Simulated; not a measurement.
CH9BN2Si can be A, `CN[SiH2]BN`, or B, `BN(C)[SiH2]N`.

Gas-phase electronic energies from the program, PBE0-D4/def2-TZVP geometries. CCSD(T)/CBS is the MP2 limit (def2-TZVPP, def2-QZVPP) plus CCSD(T) − MP2 in def2-TZVPP, frozen cores. Functionals use def2-TZVPP. B3LYP here is the variant with VWN-RPA as its local correlation; programs differ in this. Each species was taken in one conformer, which may not be the lowest.

Question: Which isomer does CCSD(T)/CBS put lower? Give the gap. (Best estimate.)

Answer: the program gave: B, by 80.4 kJ/mol.

Question: Give E(B) − E(A) in kJ/mol with B3LYP, HF/def2-TZVPP, CCSD/def2-TZVPP, MP2/def2-TZVPP, B3LYP-D4, CCSD(T)/def2-TZVPP, r2SCAN-D4. (Estimate.)

Answer: the program gave: B3LYP -72.8, HF/def2-TZVPP -87.5, CCSD/def2-TZVPP -80.5, MP2/def2-TZVPP -88.2, B3LYP-D4 -76.5, CCSD(T)/def2-TZVPP -80.1, r2SCAN-D4 -74.9. None reverses the order clearly.

Largest T1 diagnostic: 0.012.

The D4 term adds −3.7 kJ/mol with B3LYP and −1.9 kJ/mol with PBE0; it sums over pairs of atoms, weighted by their polarisabilities, and B3LYP, whose exchange is more repulsive, gets the larger term. From PBE to PBE0 (25 % exact exchange), in def2-TZVPP and without D4, E(B) − E(A) moves by −6.0 kJ/mol.

Wall-clock times of runs on species here (14 atoms): PBE0-D4/def2-TZVPP single point (2 runs), 2.4 to 3 s each; CCSD(T)/def2-TZVPP single point (2 runs), 2.4 to 3.9 min each. They ran on 4 threads of Arm Neoverse V2 or Intel Xeon Platinum 8488C. The hosts were shared with other jobs. The program was a development build.
